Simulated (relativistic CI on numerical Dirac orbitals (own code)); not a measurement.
## Slater and spin-orbit integrals, Lv¹¹⁰⁺

Computed by Dirac-Coulomb-Breit CI, orbitals from a KLI potential per configuration, model QED (radiative potential, 1s self-energy scaled to tabulated hydrogen-like ionisation energies up to Z = 110 and extrapolated), unscaled Slater integrals (own radial code, finite nucleus).

Slater integrals F^k, G^k are unscaled and averaged over j, outside the closed core 1s2; ζ comes from projecting the Hamiltonian with its Breit term on Σ l·s of the shell.

- 2s2 2p2: F^2(2p,2p) = 2.3723e+06, ζ(2p) = 7.4975e+07 cm⁻¹; <r>(2p) = 0.03671, <r^2>(2p) = 0.001718 (bohr units).
- 2s 2p3: F^2(2p,2p) = 2.372e+06, G^1(2s,2p) = 2.794e+06, ζ(2p) = 7.5014e+07 cm⁻¹; <r>(2s) = 0.03659, <r^2>(2s) = 0.00166, <r>(2p) = 0.03671, <r^2>(2p) = 0.001718 (bohr units).
- 2p4: F^2(2p,2p) = 2.3708e+06, ζ(2p) = 7.5056e+07 cm⁻¹; <r>(2p) = 0.03673, <r^2>(2p) = 0.00172 (bohr units).

Averages of the first 10 configurations, taken without configuration mixing, which lowers the lowest level and can move excited configurations by several eV; other configurations of the list can lie among them:

```json
{"Configuration": "2s2 2p2", "Parity": "even", "States": "15", "Average energy above the lowest level (eV)": "18452.4"}
{"Configuration": "2s 2p3", "Parity": "odd", "States": "40", "Average energy above the lowest level (eV)": "28222.6"}
{"Configuration": "2p4", "Parity": "even", "States": "15", "Average energy above the lowest level (eV)": "38118.1"}
{"Configuration": "2s2 2p 3s", "Parity": "odd", "States": "12", "Average energy above the lowest level (eV)": "43416.7"}
{"Configuration": "2s2 2p 3p", "Parity": "even", "States": "36", "Average energy above the lowest level (eV)": "46304.3"}
{"Configuration": "2s2 2p 3d", "Parity": "odd", "States": "60", "Average energy above the lowest level (eV)": "48261.6"}
{"Configuration": "2p3 3s", "Parity": "odd", "States": "40", "Average energy above the lowest level (eV)": "63023.2"}
{"Configuration": "2s 2p2 3s", "Parity": "even", "States": "60", "Average energy above the lowest level (eV)": "53157.0"}
{"Configuration": "2p3 3p", "Parity": "even", "States": "120", "Average energy above the lowest level (eV)": "65877.1"}
{"Configuration": "2s2 2p 4s", "Parity": "odd", "States": "12", "Average energy above the lowest level (eV)": "54722.5"}
```

Timing: the calculation behind this took 0.87 s on one thread (processor not recorded).
